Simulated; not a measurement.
`[SiH3][O][Al]([SH])[SH]` + `CSCS` → `[SiH3]CSCS` + `[OH][Al]([SH])[SH]`  (formal exchange of groups at the Si–O bond)

Computed with an electronic-structure code on PBE0-D4/def2-TZVP structures; ΔE is electronic, products minus reactants. CBS: MP2 limit from def2 TZ/QZ plus the TZ coupled-cluster correction, frozen cores. One conformer a species, not always the lowest.

| species | SCS-MP2/def2-TZVPP energy (Eh) |
| --- | --- |
| `[SiH3][O][Al]([SH])[SH]` | -1404.76601 |
| `CSCS` | -875.04857 |
| `[SiH3]CSCS` | -1165.28188 |
| `[OH][Al]([SH])[SH]` | -1114.48331 |

**Question.** Work out ΔE.

**Answer.** ΔE = (-1165.28188) + (-1114.48331) − (-1404.76601) − (-875.04857) = 0.04939 Eh = +31.0 kcal/mol. CCSD(T)/CBS gives +29.3 kcal/mol.

Largest T1 diagnostic among the species: 0.012.

At CCSD(T), def2-SVP lies +0.9 kcal/mol from the extrapolated value and def2-TZVPP +0.3 kcal/mol. From PBE to PBE0 (25 % exact exchange), in def2-TZVPP and without D4, ΔE moves by +1.5 kcal/mol.

Wall times of runs on species here (7 to 13 atoms): CCSD(T)/def2-SVP single point (4 runs), 2.2 to 4.8 s each; CCSD(T)/def2-TZVPP single point (4 runs), 50 s to 3.9 min each. They ran on 2 to 4 threads of AMD EPYC 7R13 or Arm Neoverse V1 (where recorded). Some hosts were shared, and the program was a development build.
